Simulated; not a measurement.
Results of a calculation; reference values are marked as such.
Correlation energies from several functionals, in hartree. Species: At2+ [Hg] 6p3; Pb2+ [Hg]; N [He] 2s2 2p3; Be [He] 2s2. Level of theory: non-relativistic Kohn-Sham, PBE, spin-polarised, spherical densities, point nucleus (a radial shooting solver on a logarithmic mesh with Libxc functionals). Every spin shell is full or empty, so the densities are truly spherical. Functionals are evaluated on that one density, not self-consistently.

functional,At2+,Pb2+,N,Be
PW92,-8.7635,-8.4609,-0.42616,-0.22437
VWN5,-8.7993,-8.4953,-0.42858,-0.22511
PZ,-8.7700,-8.4685,-0.42060,-0.22410
Wigner,-4.4384,-4.3463,-0.26713,-0.18369
Chachiyo,-8.6691,-8.3701,-0.41254,-0.21918
PBE,-5.1650,-4.9801,-0.17861,-0.085423
PBEsol,-5.7780,-5.5713,-0.21466,-0.10441
P86,-5.8032,-5.5935,-0.19573,-0.093238
PW91,-5.5425,-5.3433,-0.19689,-0.094175
AM05,-8.2699,-7.9778,-0.37988,-0.19651
OP (B88),-4.4407,-4.3140,-0.19313,-0.099795
TPSS,-5.1606,-4.9785,-0.18346,-0.086894
Tao-Mo,-5.0513,-4.8715,-0.15232,-0.064375

Run times: 4 timed runs behind this took 0.14 to 0.44 s of wall time each, on one thread (processor not recorded).
